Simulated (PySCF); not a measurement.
Choosing a molecule for a target property.

Each SMILES stands for a single optimised conformer of the isolated species, non-relativistic unless stated; the electronic structure was computed with PySCF and density fitting.

Dipoles, sizes and rotational constants follow the conformer. The torsions of the flexible species, by atom-mapped SMILES:
- `[CH3:1][CH:2]([CH3:3])/[C:4]([Cl:5])=[CH:6]/[C:7](=[O:8])[F:9]`: C1–C2–C4–Cl5 -62°, C4–C6–C7–O8 1°
- `[CH3:1][C@H:2]1[CH:3]=[CH:4][O:5][C:6]([O:7][CH2:8][F:9])=[CH:10]1`: O5–C6–O7–C8 -3°, C6–O7–C8–F9 -179°
- `[CH3:1][Si:2]([CH3:3])([CH3:4])[c:5]1[cH:6][c:7]([F:8])[cH:9][n:10][n:11]1`: C1–Si2–C5–C6 -147°
- `[NH2:1][c:2]1[cH:3][cH:4][cH:5][cH:6][c:7]1[F:8]`: H–N1–C2–C3 165°, H–N1–C2–C3 22°
- `[CH:1]#[C:2][CH2:3][n:4]1[n:5][cH:6][c:7]([CH3:8])[c:9]1[CH3:10]`: C2–C3–N4–N5 -110°
- `[CH3:1][C:2]([CH3:3])([CH3:4])/[C:5]([C:6]#[N:7])=[CH:8]\[C:9]#[N:10]`: C1–C2–C5–C6 59°

(1) Wanted: HOMO–LUMO gap between 5.6 eV and 6.6 eV (PBE0/pcSseg-1) and HOMO energy below -6.3 eV (PBE0/pcSseg-1), at GFN2-xTB geometries. Which candidate meets both?
A. `C[C@H]1C=COC(OCF)=C1`
B. `CC(C)/C(Cl)=C/C(=O)F`
C. `C(#CC)[C@@H](F)C#N`
D. `C#CCn1ncc(C)c1C`
E. `C[Si](C)(C)C1=NN=CC(F)=C1`
F. `NC1=CC=CC=C1F`

(2) Wanted: dipole moment between 2.6 D and 3.6 D (PBE0/pcSseg-1) and smallest rotational constant below 0.65 GHz (GFN2-xTB), at GFN2-xTB geometries. Which candidate meets both?
A. `Cl/C(=C\C(F)=O)C(C)C`
B. `C[C@H]1C=COC(OCF)=C1`
C. `Nc1ccccc1F`
D. `CC(C)(C)/C(C#N)=C\C#N`
E. `[C@H](C#CC)(F)C#N`

Answers

(1) B. Computed values:
| species | HOMO–LUMO gap | HOMO energy |
| --- | --- | --- |
| C[Si](C)(C)C1=NN=CC(F)=C1 | 5.34 eV | -6.79 eV |
| NC1=CC=CC=C1F | 5.94 eV | -6.03 eV |
| CC(C)/C(Cl)=C/C(=O)F | 6.09 eV | -8.12 eV |
| C[C@H]1C=COC(OCF)=C1 | 6.24 eV | -6.14 eV |
| C#CCn1ncc(C)c1C | 6.96 eV | -6.50 eV |
| C(#CC)[C@@H](F)C#N | 7.50 eV | -8.36 eV |

(2) B. Computed values:
| species | dipole moment | smallest rotational constant |
| --- | --- | --- |
| Nc1ccccc1F | 1.79 D | 1.338 GHz |
| CC(C)(C)/C(C#N)=C\C#N | 2.26 D | 0.806 GHz |
| C[C@H]1C=COC(OCF)=C1 | 2.86 D | 0.615 GHz |
| [C@H](C#CC)(F)C#N | 4.27 D | 1.183 GHz |
| Cl/C(=C\C(F)=O)C(C)C | 4.83 D | 0.691 GHz |

Time and hardware: 7 timed runs behind this (PBE0/pcSseg-1 NMR shielding; inputs of 11 to 22 atoms) took 16 s to 2 min of wall time each (median 40 s), on one thread of Arm Neoverse N1 (where recorded). Some hosts were shared with other jobs.
